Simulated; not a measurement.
H2AlBCl, SMILES `[AlH2][B-]Cl` (lower singlet) (charge -1, multiplicity 1). This singlet lies 0.09 eV below the relaxed triplet at the level frozen-core fic-MRCISD+Q@CASSCF(2e,2o)/aug-cc-pVTZ.

Z-matrix (Å, degrees):
```
Al
H 1 1.6164
H 1 1.6164 2 115.02
B 1 1.9985 2 117.81 3 145.93
Cl 4 1.7686 1 155.76 2 107.50
```
Charge -1, spin multiplicity 1.

The restricted HF start is unstable towards unrestricted orbitals.

Give the natural occupations of the active orbitals, the CASSCF energy and the corrected energy for frozen-core SC-NEVPT2@CASSCF(2e,2o)/aug-cc-pVTZ // B3LYP-D3(BJ)/def2-TZVPD run with an electronic-structure code.


```json
{
 "natural_occupations": "1.84, 0.16",
 "CASSCF energy": "-727.2794 Ha",
 "corrected_energy": "-727.6473 Ha"
}
```
